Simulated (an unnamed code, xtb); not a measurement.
PBE against CCSD(T) for SbH2, multiplicity 2. Each level is taken at its own relaxed geometries (xtb for GFN1-xTB; the unnamed code for the rest; where no basis is named, def2-TZVP with def2 ECPs; correlated levels with the program's default frozen cores; DFT functionals carry a dispersion term only where D3 is named).

The structure compared is the lowest at CCSD(T) among those that both levels reach and that pass the checks made (modes over 15 cm⁻¹, clear bonding, no singlet with degenerate open orbitals and, where defined, T1 under 0.022 for singlets or 0.03 for open shells and <S²> within 0.1 of the pure value). Its geometry at CCSD(T):

```xyz
3

Sb    -0.8008     0.0000     0.0000
H      0.4004     0.0000     1.2101
H      0.4004     0.0000    -1.2101
```
Charge 0, spin multiplicity 2.

```csv
quantity,GFN1-xTB,HF,PBE,CAM-B3LYP,MP2,CCSD(T),PBE − CCSD(T)
mean Sb–H bond (Å),1.704,1.700,1.728,1.706,1.691,1.705,+0.023
highest mode (cm⁻¹),1906,2057,1882,1985,2057,1974,-92
harmonic zero-point energy (kcal/mol),6.68,7.20,6.52,6.90,7.12,6.85,-0.33
```

The ab initio and DFT runs are unrestricted. Only some starts were tried; other isomers or loose complexes may lie lower. Modes are matched by rank, not by symmetry. 

CCSD(T) is a level with limits of its own, so these are differences from it and not errors. Differences are taken before rounding.
Like structures have the same bonds, angles within 12° and torsions within 30°; open shells and d-metal species must also agree within 0.045 Å and 12 % in the top mode, and such a diatomic may not be both longer by over 0.015 Å and stiffer by over 3 % at one level, to screen out the grossest mismatches of electronic state.
Spin–orbit coupling is left out, which matters for heavy atoms.
GFN1-xTB: This xTB method has no spin polarisation; the multiplicity only sets the occupations.
HF, PBE, CAM-B3LYP, MP2, CCSD(T): The run left the line of its start without a push: numerical noise or an electronic solution of lower symmetry bent it.
CCSD(T): Frozen orbitals beyond the core potentials: 4.
Bonds are judged by distance (1.2 times the sum of covalent radii, 1.32 for bridging hydrogen, 1.5 where pieces are held stiffly; atoms across a flat four-ring of two O, N, S or halogen bridges, and doubly bridged s-block atoms, are not joined).
